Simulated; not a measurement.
Reactions of `CB(C)[SiH2]Cl`.

Isolated molecules relaxed with PBE0-D4/def2-TZVP; ΔE leaves out vibrations. CCSD(T)/CBS is the MP2 limit (def2-TZVPP, def2-QZVPP) plus CCSD(T) − MP2 in def2-TZVPP, frozen cores. This one scheme is used for every species, atoms too. DFT in def2-TZVPP. No spin–orbit coupling; open shells (•) take unrestricted orbitals. Spin–orbit coupling would lower the free atoms: a little for B, C, Cl, Si. Elements past krypton have def2 core potentials. Bonds to Mo are less sure, by a few kJ/mol each and by 10 to 20 or more in all where they break to atoms, as the def2 sets lack core-valence functions. One conformer a species, not always the lowest. Close contacts that the SMILES don't draw, and that count in the energies: Cl···B 2.17 Å in `C[SiH2]BCCl`.

```
                                                                                       reaction  PBE-D4 (kJ/mol)  HF/CBS(def2) (kJ/mol)  ωB97X-V (kJ/mol)  r2SCAN-D4 (kJ/mol)  CCSD(T)/CBS(def2) (kJ/mol)
                                                    `CB(C)[SiH2]Cl` + H–F → `F[SiH2]Cl` + `CBC`             -132                   -190              -154                -153                        -151
                                                 `CB(C)[SiH2]Cl` → B• + 2 C• + Cl• + 8 H• + Si•             4734                   3629              4701                4710                        4673
`CB(C)[SiH2]Cl` + `[NH]=[Mo](=[NH])([NH2])[OH]` → `CB(C)[SiH2]N` + `[NH]=[Mo](=[NH])([OH])[Cl]`               -5                    -13                -6                  -8                         -10
                                                      `CB(C)[SiH2]Cl` + H₂ → `CB[SiH2]Cl` + CH₄               -6                    -41               -15                  -9                         -13
                                                                `CB(C)[SiH2]Cl` → `BCC[SiH2]Cl`               62                     36                47                  57                          46
                                                         `CB(C)[SiH2]Cl` → `CB(C)Cl` + `[SiH2]`              218                    189               220                 230                         210
                                                                `CB(C)[SiH2]Cl` → `C[SiH2]BCCl`              161                    193               171                 171                         168
```

Largest T1 diagnostic: 0.022, for `[NH]=[Mo](=[NH])([NH2])[OH]`.

Wall-clock times of runs on species here (2 to 15 atoms): CCSD(T)/def2-QZVPP single point (5 runs), 0.15 to 14 s each on 2 threads, plus one NVIDIA H100 GPU for one of the runs; PBE0-D4/def2-TZVPP single point (14 runs), 0.05 to 4.7 s each on 2 to 4 threads; r2SCAN-D4/def2-TZVPP single point (14 runs), 0.2 to 8 s each on 2 to 4 threads; MP2/def2-QZVPP single point (9 runs), 13 to 34 s each on 2 to 4 threads; PBE0-D4/def2-TZVP relaxation (14 runs), 0.15 s to 1.9 min each on 2 to 4 threads; PBE0-D4/def2-TZVP vibrational analysis (12 runs), 0.15 s to 8.7 min each on 2 to 4 threads. They ran on various AMD EPYC and Arm Neoverse processors (where recorded). Some hosts and some GPUs were shared, so the times are rough. The program was a development build.
